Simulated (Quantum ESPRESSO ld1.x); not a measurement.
Values are calculated unless marked as measured or tabulated.
Species: Po56+. Configuration: [Ar] 3d10. Level of theory: Dirac Kohn-Sham, BLYP, spin-unpolarised, spherical densities, point nucleus (ld1.x of Quantum ESPRESSO 7.5).

Spin-orbit splittings of the eigenvalues, e(l+1/2) - e(l-1/2), with zeta = 2 splitting/(2l+1) and mean radii in bohr:

shell  occ.  splitting (eV)  zeta (eV)  <r> j=l-1/2  <r> j=l+1/2
2p        6            2473       1648      0.05275      0.06187
3p        6           583.6      389.1       0.1550       0.1703
3d       10           125.7      50.28       0.1471       0.1517

Run time: the calculation behind this took 1.3 s of wall time on one thread (processor not recorded).
